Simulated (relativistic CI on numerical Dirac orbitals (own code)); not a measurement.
# Bk93+: sensitivity of the levels to the model

Base calculation: Dirac-Coulomb-Breit CI, separate exchange-only KLI orbitals for each configuration, a model potential for QED, unscaled Slater integrals.

Configurations in the expansion (outside the closed core 1s2): 2s2, 2s 2p, 2p2, 2p 3s, 2p 3p, 2s 3s, 2s 3p, 2s 3d, 2s 4s, 2s 4p, 2s 4d, 2s 4f, 2s 5s, 2s 5p, 3s2, 2s 5d, 2s 5f, 2s 5g, 3s 3p, 3p2. Levels of other configurations are missing.

The lowest level and the first level of each name with at least 55 % of one term (blank where a level has no safe partner in the second run):

```tsv
Level	Base (eV)	Shift (eV)
2s2 1S_0	0.0	0.0
2s 2p 3P°_0	289.0	+45.3
2s 2p 3P°_1	330.1	+45.3
2p2 3P_0	787.1	+90.8
2s 2p 3P°_2	5656.7	+46.0
2s 2p 1P°_1	5789.8	+46.1
2p2 3P_1	6085.4	+92.7
2p2 1D_2	6100.4	+92.7
2p2 3P_2	11480.9	+93.6
2p2 1S_0	11580.7	+93.6
2s 3s 3S_1	21256.4	+41.6
2s 3s 1S_0	21314.3	+42.0
2s 3p 3P°_1	21381.3	+55.6
2s 3p 3P°_0	21385.3	+55.4
2p 3s 3P°_0	21601.7	+88.3
2p 3s 3P°_1	21604.9	+88.1
2p 3p 3D_1	21672.4	+102.1
2p 3p 3P_0	21766.1	+101.7
2s 3p 3P°_2	22978.1	+55.1
2s 3p 1P°_1	22988.6	+55.1
2s 3d 3D_1	23021.3	+58.7
2s 3d 3D_2	23025.7	+58.7
```

At this charge energies of transitions that change n are usually good to better than 1 %, and those within a shell (Δn = 0) to a few per cent.

**Question.** One thing was changed in a second run, which moved the levels as shown. Which?
A. valence Slater integrals scaled by 0.9
B. QED terms removed
C. Breit term removed
D. configuration mixing switched off

**Answer.** B. QED terms removed. QED shifts follow the density of s (and p1/2) electrons at the nucleus, so configurations move by their count of such electrons; where none moves, the smaller shifts of p3/2 electrons and of j = l + 1/2 against j = l − 1/2 set the pattern.

LS names give the leading component of a level, which can be under half, so a name can repeat, a term be missing and a line seem to break the LS rules.

Timing: of two timed runs behind this, the shorter took 0.33 s of wall time and the longer 1.4 s, on one thread (processor not recorded).
